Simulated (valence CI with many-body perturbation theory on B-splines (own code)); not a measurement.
Sensitivity of CI+MBPT for Fm XXX

Calculated by relativistic CI+MBPT: three valence electrons over a frozen Dirac-Fock core [Xe] 4f14, a basis of 6 s, 6 p, 5 d, 5 f, 1 g functions for each j, with the one-electron correlation potential Σ1 (screened to all orders), the two-electron term Σ2, the three-electron term Σ3, Breit, model QED; selected single and double excitations, second order for the rest, scaled by the run's own slope (own B-spline code, finite nucleus).

The last digits are not significant, and no measured levels were compared; by estimate large intervals hold to a few tenths of a per cent, small ones and those within an open d or f shell to about a per cent. Only levels of the ground parity were solved; by the run's estimate the other parity begins above the list, which can be wrong where configurations are misplaced.

The reference run has the lowest level (5d3/2^3) J=3/2 and an ionisation energy of 873.068 eV. Its largest variational space holds 2338 state functions.

Levels are named by their leading jj configuration (3d3/2^4 stands for four electrons in 3d with j = 3/2), which in mixed levels can hold well under half, so a name can repeat and another be missing. Letters in brackets count levels of one name in rising energy.

Changed runs:
A. scale of Σ2 1 → 0; scale of Σ1 1 → 0; three-electron term on → off
B. natural orbitals for correlation on → off; lowest core n in screening and Σ2 4 → 1
C. QED terms on → off
D. start configuration 5d3 → 5d4 (bad on purpose)

Excitation energies of the reference run in cm⁻¹, and shifts in cm⁻¹:

```csv
Level,Reference,A,B,C
(5d3/2^2 5d5/2) J=5/2 [a],136948,-2016,-135,-369
(5d3/2^2 5d5/2) J=3/2,148672,-1739,-85,-364
(5d3/2^2 5d5/2) J=7/2,159382,-622,-27,-374
(5d3/2^2 5d5/2) J=9/2,160096,-12,-11,-368
(5d3/2^2 5d5/2) J=1/2,160116,-1516,-36,-367
(5d3/2^2 5d5/2) J=5/2 [b],207610,-100,+152,-382
(5d3/2 5d5/2^2) J=7/2 [a],293410,-3837,-108,-734
(5d3/2 5d5/2^2) J=9/2,304196,-3037,-86,-741
(5d3/2 5d5/2^2) J=3/2 [a],312506,-4240,-7.4,-737
(5d3/2 5d5/2^2) J=1/2,318617,-4224,+23,-739
(5d3/2 5d5/2^2) J=5/2 [a],320615,-2287,-20,-728
(5d3/2 5d5/2^2) J=11/2,324579,-1268,+11,-739
Ionisation energy (eV),873.068,-3.642,-0.045,-0.085
```

Run D: It gave no result: the electrons of core and valence do not add up to the charge. The program said: "core and valence hold 72 electrons, the ion has 71".

Run times: 4 of the runs behind this needed 58 s to 2.1 min of wall time each, on one thread of Arm Neoverse V1. The hosts were shared with other jobs, which can slow a run.
